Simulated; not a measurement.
Reactions of `NCN=C[SiH3]`.

Computed with an electronic-structure code on PBE0-D4/def2-TZVP structures; ΔE is electronic, products minus reactants. CCSD(T)/CBS adds triple-zeta CCSD(T) − MP2 to the extrapolated MP2 energy (def2 sets, frozen cores). This one scheme is used for every species, atoms too. Double bonds are as drawn, so ΔE can hold a change between cis and trans. Open shells (•) are unrestricted, without spin–orbit coupling. Spin–orbit coupling would lower the free atoms: a little for C, Si. Each species was taken in one conformer, which may not be the lowest.

```json
{"reaction": "`NC/N=C/[SiH3]` + `N=CO` → `N=COCN` + `N=C[SiH3]`", "MP2/CBS(def2) (kJ/mol)": "43", "CCSD(T)/CBS(def2) (kJ/mol)": "39"}
{"reaction": "`NC/N=C/[SiH3]` → 2 C• + 8 H• + 2 N• + Si•", "MP2/CBS(def2) (kJ/mol)": "4663", "CCSD(T)/CBS(def2) (kJ/mol)": "4623"}
{"reaction": "`NC/N=C/[SiH3]` + H₂ → `C/N=C\\[SiH3]` + NH₃", "MP2/CBS(def2) (kJ/mol)": "-78", "CCSD(T)/CBS(def2) (kJ/mol)": "-81"}
{"reaction": "`NC/N=C/[SiH3]` + BH₃ → `B/C=N/CN` + SiH₄", "MP2/CBS(def2) (kJ/mol)": "-24", "CCSD(T)/CBS(def2) (kJ/mol)": "-26"}
{"reaction": "`NC/N=C/[SiH3]` + `C#CS` → `C#CSCN` + `N=C[SiH3]`", "MP2/CBS(def2) (kJ/mol)": "-26", "CCSD(T)/CBS(def2) (kJ/mol)": "-22"}
{"reaction": "`NC/N=C/[SiH3]` → `C=N[SiH2]NC`", "MP2/CBS(def2) (kJ/mol)": "-154", "CCSD(T)/CBS(def2) (kJ/mol)": "-146"}
{"reaction": "`NC/N=C/[SiH3]` + H₂S → `NC/N=C/S` + SiH₄", "MP2/CBS(def2) (kJ/mol)": "0", "CCSD(T)/CBS(def2) (kJ/mol)": "4"}
```

Largest T1 diagnostic: 0.014, for `N=CO`.

Wall-clock times of runs on species here (2 to 13 atoms): PBE0-D4/def2-TZVP relaxation (15 runs), 0.15 to 68 s each; PBE0-D4/def2-TZVP vibrational analysis (11 runs), 0.15 s to 3.1 min each. They ran on 2 to 4 threads of various AMD EPYC, Arm Neoverse and Intel Xeon processors (where recorded). Some hosts were shared with other jobs. The program was a development build.
